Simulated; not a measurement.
Cost and result for the atomization energy of C₄H₈Ge (`C=[CH][GeH]1[CH2][CH2]1`) (13 atoms, 13 bonds).

```xyz
13

C    -1.936    0.055    1.163
C    -1.341   -0.947    0.525
Ge    0.485   -0.890   -0.078
C     1.435    0.800   -0.009
C     0.985    0.427   -1.420
H    -1.410    0.969    1.421
H    -2.981    0.003    1.456
H    -1.913   -1.845    0.304
H     1.289   -2.185   -0.021
H     2.501    0.773    0.189
H     0.943    1.648    0.454
H     1.760    0.174   -2.136
H     0.183    1.019   -1.848
```

Total charge 0; spin multiplicity 1. Correlated methods include outer-core shells of Ge, which these sets cover unevenly. Scalar relativity is left out up to krypton. The structure was optimised at the PBE0-D4/def2-TZVP level. It is one conformer, not always the lowest. Program: an electronic-structure code. All runs use 2 threads of an AMD EPYC 7R13 on a shared host and a share of an NVIDIA H100 80 GB. Times are those of one run each, without the atoms' runs, and a repeat can differ threefold. Electronic energies, without spin–orbit coupling; frozen cores. CCSD(T)/CBS adds CCSD(T) − MP2 in def2-TZVPP to the MP2 limit, and its time is that of the two runs behind it. T1 = 0.011. With those shells the extrapolation isn't a true limit. B3LYP takes the VWN-RPA correlation (the form of Gaussian; ORCA's B3LYP/G).

CCSD(T)/CBS is a level of theory with its own doubt, some kJ/mol a heavy atom from the limit and from the frozen cores, so smaller differences don't rank the functionals.

| level | functions | wall time |
| --- | --- | --- |
| PBE-D4/def2-TZVPP (with forces) | 284 | 2.2 s |
| PBE0-D4/def2-TZVPP | 284 | 2.3 s |
| B2PLYP/def2-TZVPP | 284 | 2.3 s |
| r2SCAN-D4/def2-TZVPP (with forces) | 284 | 2.5 s |
| B3LYP-D4/def2-TZVPP (with forces) | 284 | 2.9 s |
| ωB97X-V/def2-TZVPP | 284 | 4.1 s |
| MP2/def2-QZVPP | 557 | 4.5 s |
| ωB97M-V/def2-TZVPP (with forces) | 284 | 4.7 s |
| CCSD(T)/def2-TZVPP | 284 | 6 s |
| CCSD(T)/CBS(def2) | – | 11 s |

Problem. What atomization energy does each give, and how far from CCSD(T)/CBS? (Best estimate.)

Solution. Computed: 
```
                             level  atomization (kJ/mol)  difference from CCSD(T)/CBS  per bond
   PBE-D4/def2-TZVPP (with forces)                5037.9                         93.3       7.2
                PBE0-D4/def2-TZVPP                4968.6                         24.0       1.8
                 B2PLYP/def2-TZVPP                4885.4                        -59.2      -4.6
r2SCAN-D4/def2-TZVPP (with forces)                4955.7                         11.1       0.8
 B3LYP-D4/def2-TZVPP (with forces)                4926.1                        -18.5      -1.4
                ωB97X-V/def2-TZVPP                4941.3                         -3.3      -0.3
                    MP2/def2-QZVPP                4957.6                         13.0       1.0
  ωB97M-V/def2-TZVPP (with forces)                4934.3                        -10.3      -0.8
                CCSD(T)/def2-TZVPP                4839.7                       -104.9      -8.1
                 CCSD(T)/CBS(def2)                4944.6                          0.0       0.0
```

The D4 term adds +42.5 kJ/mol with B3LYP and +22.4 kJ/mol with PBE0; it sums over pairs of atoms, weighted by their polarisabilities, and B3LYP, whose exchange is more repulsive, gets the larger term. In def2-TZVPP, CCSD(T) changes the Hartree–Fock value by +1207.6 kJ/mol (the triples alone add +75.8 kJ/mol) and MP2 changes it by +1264.7 kJ/mol; breaking electron pairs costs correlation energy, which Hartree–Fock lacks. From PBE to PBE0 (25 % exact exchange), in def2-TZVPP and without D4, the atomization energy moves by −65.2 kJ/mol: exact exchange takes away binding that semilocal exchange gives to molecules.

For some Ge, Se and Sn compounds the MP2-based and the directly extrapolated limit differ by 10 to 25 kJ/mol.
